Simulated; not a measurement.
Ideal-gas functions of C₂H₄FGaO (`F[CH]1O[CH2][GaH]1`) at 400 K and 1 bar, from a frequency run at PBE0-D4/def2-TZVP.

Molar mass 132.77 g/mol, point group C1 (symmetry number 1), electronic degeneracy 1, moments of inertia 94.416, 174.178, 235.725 u Å². Harmonic wavenumbers (cm⁻¹, unscaled): 121, 156, 354, 438, 508, 530, 549, 662, 763, 941, 963, 1069, 1183, 1214, 1245, 1352, 1473, 1974, 3053, 3100, 3116.

Use S(trans) = R[1.5 ln M + 2.5 ln T − 1.1517]; rotational temperatures θ = 24.2544 K / I; S(rot) = R[ln(√π/σ · √(T³/θAθBθC)) + 1.5]; for each mode x = 1.438777 ν̃/T, S = R[x/(eˣ − 1) − ln(1 − e⁻ˣ)] and H = RT x/(eˣ − 1); 1 cm⁻¹ = 0.0119627 kJ/mol; R = 8.31446 J/(mol·K).

**Question.** By hand: the entropy, in J/(mol·K).

**Answer.** Translation 175.9. Rotation: θ = 0.2569, 0.1393, 0.1029 K, giving 115.3. Vibration, mode by mode: 15.30, 13.23, 6.85, 5.34, 4.37, 4.10, 3.89, 2.82, 2.12, 1.27, 1.20, 0.88, 0.63, 0.57, 0.52, 0.38, 0.26, 0.06, 0.00, 0.00, 0.00, in all 63.8. Electronic 0.0. Sum 355.0 J/(mol·K).

**Question.** By hand: H − E and G − E in kJ/mol, counted from the electronic energy.

**Answer.** Zero-point energy ½ × 24764 × 0.0119627 = 148.1; thermal vibration 14.8; translation, rotation and pV give 4 RT = 13.3. H − E = 176.2 kJ/mol, and G − E = 176.2 − 400 × 355.0/1000 = 34.2 kJ/mol.

Vibration gives 18 % of the entropy, 15.3 J/(mol·K) of it from the mode under 150 cm⁻¹: soft modes count most, and the harmonic formula is weakest for them. The sum counts one conformer and one mirror image; others add a mixing term.

Wall-clock times of runs on this molecule (9 atoms): PBE0-D4/def2-TZVP relaxation, 46 s; PBE0-D4/def2-TZVP vibrational analysis, 2.4 min. They ran on 4 threads of Arm Neoverse V1. The hosts were shared, and the program was a development build.
